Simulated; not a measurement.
Species: Ti3+. Configuration: [Ar] 3d1.

Calculated with a radial shooting solver on a logarithmic mesh with Libxc functionals: non-relativistic Kohn-Sham, r2SCAN, spin-polarised, spherical densities, point nucleus; open shells are filled with parallel spins first; meta-GGA in the generalised Kohn-Sham scheme.

Energy parts (hartree):
part                       energy
total                  -847.52570
kinetic                 846.82322
electron-nucleus      -1984.14087
Hartree                 330.84499
exchange-correlation    -41.05305

Orbitals (lengths in bohr, moments of r in powers of bohr; <r^-3> diverges for s and p1/2):
[
 {"orbital": "1s down", "occ.": "1", "eigenvalue (hartree)": "-179.7014", "<r^4>": "0.0001122", "<r>": "0.07019", "<r^-3>": "-"},
 {"orbital": "1s up", "occ.": "1", "eigenvalue (hartree)": "-179.7009", "<r^4>": "0.0001122", "<r>": "0.07019", "<r^-3>": "-"},
 {"orbital": "2s up", "occ.": "1", "eigenvalue (hartree)": "-21.03580", "<r^4>": "0.02806", "<r>": "0.3267", "<r^-3>": "-"},
 {"orbital": "2s down", "occ.": "1", "eigenvalue (hartree)": "-21.01767", "<r^4>": "0.02796", "<r>": "0.3265", "<r^-3>": "-"},
 {"orbital": "2p up", "occ.": "3", "eigenvalue (hartree)": "-17.72884", "<r^4>": "0.02234", "<r>": "0.2907", "<r^-3>": "258.1"},
 {"orbital": "2p down", "occ.": "3", "eigenvalue (hartree)": "-17.71500", "<r^4>": "0.02224", "<r>": "0.2904", "<r^-3>": "258.5"},
 {"orbital": "3s up", "occ.": "1", "eigenvalue (hartree)": "-3.56321", "<r^4>": "2.085", "<r>": "0.9995", "<r^-3>": "-"},
 {"orbital": "3s down", "occ.": "1", "eigenvalue (hartree)": "-3.50970", "<r^4>": "2.102", "<r>": "1.001", "<r^-3>": "-"},
 {"orbital": "3p up", "occ.": "3", "eigenvalue (hartree)": "-2.66529", "<r^4>": "2.875", "<r>": "1.059", "<r^-3>": "30.65"},
 {"orbital": "3p down", "occ.": "3", "eigenvalue (hartree)": "-2.61161", "<r^4>": "2.889", "<r>": "1.060", "<r^-3>": "30.52"},
 {"orbital": "3d up", "occ.": "1", "eigenvalue (hartree)": "-1.28469", "<r^4>": "7.617", "<r>": "1.248", "<r^-3>": "2.613"},
 {"orbital": "3d down", "occ.": "0", "eigenvalue (hartree)": "-1.22567", "<r^4>": "7.561", "<r>": "1.242", "<r^-3>": "2.637"},
 {"orbital": "4s up", "occ.": "0", "eigenvalue (hartree)": "-0.92550", "<r^4>": "93.24", "<r>": "2.660", "<r^-3>": "-"},
 {"orbital": "4p up", "occ.": "0", "eigenvalue (hartree)": "-0.72697", "<r^4>": "161.2", "<r>": "3.040", "<r^-3>": "4.248"}
]

The highest occupied level is 3d up at -34.958 eV. The density falls to 0.001 e/bohr^3 at r = 2.76 bohr. The spin density at the nucleus is -0.2088 e/bohr^3 (1s 0.0089, 2s -0.3904, 3s 0.1727), a Fermi contact field of -10.9 T. Virial ratio -V/T = 2.00083. For comparison, the ionisation energy in NIST's Atomic Spectra Database is 43.267 eV (measured). In exact Kohn-Sham theory the highest level is minus the ionisation energy, but local and semilocal functionals leave it too shallow, through self-interaction and a potential that decays too fast; potentials with the right tail come closer.

Time and hardware: the calculation behind this took 0.16 s of wall time on one thread (processor not recorded).
